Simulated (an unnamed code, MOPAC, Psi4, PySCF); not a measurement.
Donor–acceptor adduct: BFH2 (SMILES BF) (first 4 atoms) with H2O (SMILES O); geometry from B3LYP-D3(BJ)/def2-TZVP, rigid monomers moved along the line of their centres of mass till B1···O5 is 1.61 Å.
(charge 0, multiplicity 1):
```xyz
7

B     -0.321     0.543     1.322
F     -0.586    -0.692     0.776
H      0.714     1.048     0.981
H     -1.281     1.233     1.531
O      0.052     0.093     2.826
H      0.797    -0.524     2.800
H     -0.696    -0.385     3.212
```

```tsv
level	interaction energy (kcal/mol)	minus CCSD(T)/CBS(aug-cc-pVDZ, aug-cc-pVTZ)	cost
AM1	-24.89	-9.47	-
PM7	-20.94	-5.52	-
HF/3-21G (no counterpoise)	-29.18	-13.76	-
HF/aug-cc-pVTZ	-10.65	4.77	-
PBE-D4/def2-TZVPPD	-15.45	-0.03	×1
r2SCAN-D3(BJ)/def2-TZVPPD	-17.63	-2.21	×2
B3LYP/6-31G*	-12.84	2.58	-
B3LYP/6-311+G** (no counterpoise)	-13.39	2.03	-
B3LYP/def2-TZVPPD	-12.64	2.78	×2
PBE0/def2-TZVPPD	-17.01	-1.59	×1
M06-2X/6-31G* (no counterpoise)	-22.22	-6.80	-
wB97X-V/def2-TZVPPD	-15.58	-0.16	×3
wB97M-V/def2-TZVPPD	-16.07	-0.66	×4
MP2/CBS(aug-cc-pVDZ, aug-cc-pVTZ)	-15.46	-0.04	-
CCSD/aug-cc-pVDZ	-9.58	5.84	-
CCSD/aug-cc-pVTZ	-14.01	1.41	-
CCSD(T)/aug-cc-pVDZ	-9.66	5.76	×4
CCSD(T)/aug-cc-pVTZ	-14.31	1.11	×300*
CCSD(T)/CBS(aug-cc-pVDZ, aug-cc-pVTZ)	-15.42	0.00	×300*
SAPT0/jun-cc-pV(D+d)Z	-19.49	-4.07	-
```

 The comparison column counts from a level with limits of its own.

The rows run from -29.18 (HF/3-21G (no counterpoise)) to -9.58 kcal/mol (CCSD/aug-cc-pVDZ). In aug-cc-pVTZ the value moves HF -10.65, CCSD -14.01, CCSD(T) -14.31, a shift of -3.66 from HF to CCSD(T). From aug-cc-pVDZ to aug-cc-pVTZ CCSD(T) changes by -4.64. The 4 functionals in def2-TZVPPD without D3 or D4 span 4.36, from PBE0 to B3LYP.

Monomers are frozen at their geometry in the pair; levels with a basis set take the counterpoise correction. Rows marked so take none.

Cores are frozen in the correlated methods. CBS: X⁻³ extrapolation of the correlation energy, Hartree–Fock from the larger set. Rows in 3-21G, 6-311+G**, 6-31G* carry no dispersion term and start afresh at each structure (6-31G* with six Cartesian d functions). The state that AM1, PM7 reach isn't checked; PM7 holds dispersion and hydrogen-bond terms.

The values were computed with the unnamed code (Gaussian orbitals); MOPAC for AM1, PM7 (differences of heats of formation); Psi4 for SAPT; PySCF for 3-21G rows, 6-311+G** rows, 6-31G* rows, the dispersion terms.

Costs are rough ratios of core time to PBE/def2-TZVPPD (about 4 s over the structures, on one shared machine); a dash marks a level with no comparable run of its own. A star marks coupled-cluster runs past 200 virtual orbitals, where the program's memory plan changes under this machine's limit, so their costs aren't comparable with smaller runs.

The unnamed code is a first-principles code.
